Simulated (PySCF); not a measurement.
C2H5Se, charge -1, singlet, geometry from GFN2-xTB (a state made from the parent by changing its charge) (in this run its highest filled SCF level lies above zero, so its values depend strongly on the basis, on diffuse functions most of all). Base run: PBE/6-31G (PySCF).

Here is a job for PySCF.
```python
from pyscf import gto, scf, dft

mol = gto.Mole()
mol.atom = '''
    C    -2.049144   -0.454453    0.148069
    C    -0.641246   -1.002202    0.219135
    Se    0.713378    0.378874   -0.095886
    H    -2.232187   -0.020193   -0.833114
    H    -2.779203   -1.249143    0.327968
    H    -2.184356    0.326805    0.893830
    H    -0.482500   -1.774572   -0.536546
    H    -0.434271   -1.424686    1.204770
'''
mol.basis = '6-31g'
mol.charge = -1
mol.spin = 0
mol.verbose = 4
mol.symmetry = True
mol.build()

mf = dft.RKS(mol)
mf.xc = 'pbe'
mf.kernel()
mf.analyze()
```

Each row names what was changed in the base input (with any setting that the change needs).

```csv
change,ΔE vs base (mEh),point group used,SCF cycles
base,0.000,Cs,9
symmetry = off,0.000,C1,9
irrep_nelec = A':40 A":12,408.0,Cs,12
irrep_nelec = A':36 A":16,648.2,Cs,13
```
